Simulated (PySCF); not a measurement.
Constitutional and geometric isomers with formula C2H8B2. Isolated molecules, 0 K electronic values unless said otherwise. One relaxed conformer stands for each flexible species; it need not be the lowest. Strings in code marks are SMILES.

Level of theory: PySCF with ωB97X-D3(BJ)/def2-TZVP // B3LYP-D3(BJ)/def2-TZVP. Excitations are Tamm–Dancoff values on a coarser integration grid. The basis has no diffuse functions, so Rydberg states are missing or too high.

```tsv
species	S1 excitation (TDA) (eV)	T1 excitation (TDA) (eV)	HOMO (eV)
`CB(B)C`	4.74	?	?
`CBBC` (C–B–B–C torsion 90°)	?	4.43	-10.06
`BCBC`	5.84	5.26	-11.27
`BC(B)C`	5.59	5.01	-11.14
```

**Question.** Complete the blanks.

**Answer.** 
- `CB(B)C`, T1 excitation (TDA) (eV): 4.08
- `CB(B)C`, HOMO (eV): -10.17
- `CBBC` (C–B–B–C torsion 90°), S1 excitation (TDA) (eV): 5.09
